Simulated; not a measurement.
Kinetic energies: the exact non-interacting value of the Kohn-Sham orbitals and orbital-free approximations, as 100 (|E| - |E exact|)/|E exact|, negative where the magnitude is too small. Species: Hg [Hg]; F2+ [He] 2s2 2p3; Br2+ [Ar] 3d10 4s2 4p3; K+ [Ar]. All-electron calculation, non-relativistic Kohn-Sham, r2SCAN, spin-polarised, spherical densities, point nucleus; meta-GGA in the generalised Kohn-Sham scheme. Program: a radial shooting solver on a logarithmic mesh with Libxc functionals. Every spin shell is full or empty, so the densities are truly spherical. Functionals are evaluated on that one density, not self-consistently.

| functional | Hg | F2+ | Br2+ | K+ |
|---|---|---|---|---|
| exact (hartree) | 18408.9 | 97.6283 | 2571.49 | 599.114 |
| Thomas-Fermi | -4.61 | -8.68 | -5.93 | -6.96 |
| von Weizsacker | -64.58 | -23.02 | -53.13 | -42.43 |
| TF + vW | +30.80 | +68.30 | +40.94 | +50.62 |
| TF + vW/9 | -0.68 | -0.13 | -0.72 | -0.56 |
| TF + vW/5 | +2.47 | +6.72 | +3.44 | +4.56 |
| LC94 | +0.02 | +0.21 | +0.04 | +0.16 |
| APBEK | +0.05 | +0.28 | +0.11 | +0.28 |
| revAPBEK | +0.19 | +0.87 | +0.33 | +0.60 |
| Perdew 92 | -0.67 | -0.11 | -0.71 | -0.55 |
| Pearson | -0.83 | -2.79 | -1.08 | -1.38 |
| LKT | +15.92 | +42.38 | +22.09 | +28.60 |
| PG1 | +12.41 | +35.73 | +17.47 | +23.03 |
| DePristo-Kress | -0.19 | -0.47 | -0.07 | +0.09 |
| Ernzerhof | -0.47 | +1.24 | -0.37 | -0.01 |

Timing: 4 timed runs behind this took 0.14 to 0.42 s of wall time each, on one thread (processor not recorded).
